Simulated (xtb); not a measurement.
Intended: CH$_{5}$GaN (SMILES [CH3][Ga+][NH2]), charge +1, singlet, geometry from GFN2-xTB (such geometries of metal compounds can be far from the true shape), atoms displaced at random by about 0.06 Å a coordinate, GFN2-xTB in xtb.

Input for xtb:
```
$ xtb mol.xyz --gfn 2 --chrg 1 --uhf 0 --opt --cycles 2 --json

# file mol.xyz
8

Ga     0.08528807    -0.05242231    -0.03910541
C     -0.36904776     1.52395398    -1.27175755
H     -1.27280396     2.01956895    -0.64747379
H     -0.41591688     1.14937662    -2.08123986
H      0.45841697     2.10707780    -1.10739264
N      0.40631889    -1.50278594     1.14979506
H      0.67911455    -2.36708033     0.66357226
H     -0.02439889    -1.44964727     1.96518672
```

The log (banner, timings and long lists left out):

```

 Mol. C6AA /au·bohr⁶  :        862.490781
 Mol. C8AA /au·bohr⁸  :      48398.814073
 Mol. α(0) /au        :         55.743131

Wiberg/Mayer (AO) data.
largest (>0.10) Wiberg bond orders for each atom

 ---------------------------------------------------------------------------
     #   Z sym  total        # sym  WBO       # sym  WBO       # sym  WBO
 ---------------------------------------------------------------------------
     1  31 Ga   2.560 --     6 N    1.288     2 C    0.947
     2   6 C    3.953 --     1 Ga   0.947     3 H    0.899     4 H    0.898
                             5 H    0.897     6 N    0.303
     3   1 H    0.970 --     2 C    0.899
     4   1 H    0.968 --     2 C    0.898
     5   1 H    0.970 --     2 C    0.897
     6   7 N    3.322 --     1 Ga   1.288     8 H    0.863     7 H    0.862
                             2 C    0.303
     7   1 H    0.930 --     6 N    0.862
     8   1 H    0.931 --     6 N    0.863
 ---------------------------------------------------------------------------

Topologies differ in total number of bonds
Writing topology from bond orders to xtbtopo.mol

molecular dipole:
                 x           y           z       tot (Debye)
 q only:       -0.235       0.215      -0.340
   full:       -0.371       0.206      -0.455       1.582
molecular quadrupole (traceless):
                xx          xy          yy          xz          yz          zz
 q only:       -6.956      -2.468       6.546       0.719      -8.598       0.409
  q+dip:       -7.977      -2.212       7.526      -0.114      -8.803       0.450
   full:       -5.660      -0.996       5.182      -1.385      -4.680       0.478

optimized geometry written to: xtbopt.xyz

           -------------------------------------------------
          | TOTAL ENERGY               -8.349311492221 Eh   |
          | GRADIENT NORM               0.027073357063 Eh/α |
          | HOMO-LUMO GAP               2.528857875045 eV   |
           -------------------------------------------------

normal termination of xtb
```

Q: Find the mistake and give the fix.

A: --cycles 2 stops the optimiser early. The run doesn't converge: `*** FAILED TO CONVERGE GEOMETRY OPTIMIZATION IN 2 ITERATIONS ***`. Mend: leave the default.
```diff
-$ xtb mol.xyz --gfn 2 --chrg 1 --uhf 0 --opt --cycles 2 --json
+$ xtb mol.xyz --gfn 2 --chrg 1 --uhf 0 --opt --json
```
The mended run converges to -8.35135 Eh.
